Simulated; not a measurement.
The numbers below are computed, except where a source is named.
Ir3+, 74 electrons, occupied as [Xe] 4f14 5d6. Level of theory: scalar-relativistic Kohn-Sham, PBE, spin-polarised, spherical densities, point nucleus; open shells are filled with parallel spins first (spin-orbit coupling, left out, can overturn this in heavy ions) (a radial shooting solver on a logarithmic mesh with Libxc functionals).

Normalised radial functions P(r) = r R(r), r in bohr:

r,5s down,4f down,5p down
0.0009996,0.0759,0.0000,0.0021
0.001333,0.0935,0.0000,0.0034
0.001778,0.1138,0.0000,0.0055
0.002353,0.1360,0.0000,0.0088
0.003138,0.1601,0.0000,0.0141
0.004185,0.1832,0.0000,0.0225
0.005538,0.2007,0.0000,0.0351
0.007386,0.2075,0.0000,0.0548
0.009851,0.1939,0.0001,0.0836
0.01303,0.1510,0.0003,0.1224
0.01739,0.0677,0.0008,0.1732
0.02319,-0.0551,0.0024,0.2294
0.03068,-0.1930,0.0062,0.2737
0.04092,-0.3033,0.0161,0.2792
0.05458,-0.3035,0.0399,0.2047
0.07221,-0.1354,0.0909,0.0317
0.09631,0.1795,0.1957,-0.2137
0.1285,0.4398,0.3828,-0.3911
0.17,0.3661,0.6568,-0.3173
0.2267,-0.1183,0.9976,0.0680
0.2999,-0.6079,1.2856,0.4951
0.4001,-0.5359,1.4002,0.5404
0.5336,0.2109,1.2618,0.0118
0.706,0.9861,0.9459,-0.7022
0.9416,1.2026,0.5729,-1.0993
1.256,0.8360,0.2737,-0.9583
1.662,0.3714,0.1020,-0.5554
2.216,0.0980,0.0264,-0.2090
2.956,0.0141,0.0044,-0.0481
3.911,0.0010,0.0004,-0.0063
5.217,0.0000,0.0000,-0.0003

5s down: eigenvalue -128.28 eV, 4 radial nodes at r = 0.0206, 0.0825, 0.214, 0.499 bohr, <r> = 0.972 bohr, 90 % of the charge inside 1.39 bohr. 4f down: eigenvalue -93.538 eV, 0 radial nodes, <r> = 0.533 bohr, 90 % of the charge inside 0.864 bohr. 5p down: eigenvalue -84.457 eV, 3 radial nodes at r = 0.0751, 0.218, 0.536 bohr, <r> = 1.12 bohr, 90 % of the charge inside 1.63 bohr.

Cost: the run behind this took 0.32 s (wall time) on one thread (processor not recorded).
